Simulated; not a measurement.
```yaml
crystal:
  periodic: [false, false, false]
  atoms:
    - {symbol: C, position_ang: [4.046814, -1.256607, 0.539844]}
    - {symbol: C, position_ang: [3.211310, -0.135913, -0.039482]}
    - {symbol: C, position_ang: [3.399467, 1.198547, 0.658894]}
    - {symbol: O, position_ang: [1.821204, -0.560809, 0.106397]}
    - {symbol: C, position_ang: [0.943201, -0.016131, -0.728362]}
    - {symbol: O, position_ang: [1.176286, 0.791575, -1.592146]}
    - {symbol: C, position_ang: [-0.452814, -0.594995, -0.446417]}
    - {symbol: O, position_ang: [-0.678671, -1.545155, 0.251719]}
    - {symbol: O, position_ang: [-1.368791, 0.113575, -1.133721]}
    - {symbol: C, position_ang: [-2.724493, -0.273382, -0.961942]}
    - {symbol: C, position_ang: [-3.373275, 0.648322, 0.052240]}
    - {symbol: F, position_ang: [-2.674922, 0.627750, 1.216834]}
    - {symbol: F, position_ang: [-3.375243, 1.928246, -0.400869]}
    - {symbol: C, position_ang: [-4.820677, 0.274692, 0.371122]}
    - {symbol: F, position_ang: [-4.853455, -0.975269, 0.882861]}
    - {symbol: F, position_ang: [-5.533216, 0.286325, -0.780627]}
    - {symbol: H, position_ang: [3.820533, -1.394154, 1.608456]}
    - {symbol: H, position_ang: [5.116131, -1.018764, 0.436830]}
    - {symbol: H, position_ang: [3.847471, -2.203909, 0.018123]}
    - {symbol: H, position_ang: [3.395700, -0.018723, -1.120660]}
    - {symbol: H, position_ang: [2.769302, 1.973606, 0.199794]}
    - {symbol: H, position_ang: [3.146429, 1.112055, 1.727354]}
    - {symbol: H, position_ang: [4.449631, 1.518427, 0.575743]}
    - {symbol: H, position_ang: [-2.792656, -1.311536, -0.604392]}
    - {symbol: H, position_ang: [-3.232193, -0.154537, -1.928494]}
    - {symbol: H, position_ang: [-5.263062, 0.986754, 1.090889]}
basis:
  gaussian: {orbitals: def2-TZVP}
magnetization: {spin_polarized: true, initial_magnetization: 2}
hamiltonian: {xc: pbe0, dispersion: d4}
scf: {omitted_lower_state_checks: [starts]}
output: {orbitals: {seedname: orbitals}}
```

```sh
$ dft run in.yaml --threads 4 --pin off --events-out ev --progress --plain --max-ram 6963MiB
```

(1) Does this run fit into the memory that it is given?

Results:

(1) No. It has 556 basis functions, and the program plans for 10 GiB where 7 GiB are given.

Run time: the PBE0-D4/def2-TZVP single point behind this (26 atoms in its input) lasted 14 s of wall time on 4 threads of Arm Neoverse V2. The host was shared, so the time is rough. The program was a development build.
